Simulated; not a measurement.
All-electron atom: Cr3+ in [Ar] 3d2 4p1 (not the ground configuration). Method: Dirac Kohn-Sham, LDA (Slater exchange, Perdew-Zunger correlation), spin-unpolarised, spherical densities, point nucleus; open shells fill j = l - 1/2 first; computed with a radial shooting solver on a logarithmic mesh with Libxc functionals.

Radial electron density D(r) = 4 pi r^2 rho(r):

r (bohr)  D(r) (e/bohr)
0.006853          4.205
0.008923          6.405
0.01162           9.468
0.01513           13.47
0.0197            18.23
0.02565           23.14
0.0334            27.10
0.04349           28.78
0.05664           27.47
0.07316           24.33
0.09526           22.15
0.124             23.98
0.1615            28.98
0.2103            31.41
0.2739            26.19
0.3566            16.21
0.4643            10.27
0.6046            11.27
0.7873            12.63
1.025             9.407
1.335             4.441
1.724             1.619
2.245            0.7411
2.924            0.4270
3.807            0.1545
4.957           0.02474
6.455          0.001392

D(r) has 3 maxima, at r = 0.0442, 0.204, 0.756 bohr, and minima at 0.0984, 0.499 bohr, inside which lie 2.14, 10.51 electrons.

The calculation behind this took 0.1 s of wall time on one thread (processor not recorded).
